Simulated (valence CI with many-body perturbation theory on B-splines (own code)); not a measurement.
**Ds95+ in brief**

Level of theory: configuration interaction combined with many-body perturbation theory (CI+MBPT): five valence electrons over a frozen Dirac-Fock core [Ne], radial functions for each j: 11 s, 11 p, 10 d, 8 f, 5 g, 2 h, with the one-electron correlation potential Σ1, the two-electron term Σ2, the three-electron term Σ3, Breit, model QED; selected CI, second order for the rest, scaled by the run's own slope (own B-spline code, finite nucleus).

The last digits are not significant, and no measured levels were compared; by estimate large intervals hold to a few tenths of a per cent, small ones and those within an open d or f shell to about a per cent. Among the levels kept, up to 3900 cm⁻¹ of a level comes from second order outside the variational space, and about a tenth of that is noise between levels of different J, which matters for small intervals.

Levels are named by their leading jj configuration (3d3/2^4 stands for four electrons in 3d with j = 3/2), which in mixed levels can hold well under half, so a name can repeat and another be missing.

Rates and lifetimes use the calculated energies. Strong lines usually hold to 10 to 20 %, long lifetimes can be off by a factor of two.

Q: What is the ground level?

A: (3s^2 3p1/2^2 3p3/2) J=3/2, composition 50 % 3s²3p³ ²P° + 28 % 3s²3p³ ²D° + 23 % 3s²3p³ ⁴S°, g = 1.305.

Q: Among levels below 6876.6 eV, which E1 lines absorb most strongly from the ground level?

A: to (3s^2 3p1/2 3p3/2 3d3/2) J=3/2 at 0.3929 nm, f = 0.787; to (3s^2 3p1/2 3p3/2 3d3/2) J=5/2 at 0.3972 nm, f = 0.533; to (3s^2 3p1/2 3p3/2 3d3/2) J=1/2 at 0.3939 nm, f = 0.263.

Q: Name the longest-lived excited levels whose lifetime is computed, and their main decay.

A: (3s^2 3p1/2 3p3/2 3d5/2) J=9/2 at 3565.0 eV lives 79.4 ps, mostly by E2 to (3s^2 3p1/2^2 3d5/2) J=5/2; (3s^2 3p1/2 3p3/2 3d3/2) J=7/2 at 3061.7 eV lives 47.6 ps, mostly by E2 to (3s^2 3p1/2^2 3d3/2) J=3/2; (3s^2 3p1/2^2 3d3/2) J=3/2 at 386.6 eV lives 30.8 ps, mostly by E1 to (3s^2 3p1/2^2 3p3/2) J=3/2.

Q: What is the ionisation energy?

A: 15463 eV; NIST lists 15500 ± 400 eV (theoretical).

Q: How well does LS coupling describe the low levels?

A: Among the lowest 20 levels the leading LS term, summed over configurations, holds 48 % on average. For single configurations the figures are 45 % in LS and 89 % in jj coupling. Terms mix most in the J = 7/2 level at 3400.9 eV, where the leading one holds 29 %.

Time and hardware: the run behind this took 2.6 min of wall time on one thread of Arm Neoverse V2. The host was shared, so the time is rough.
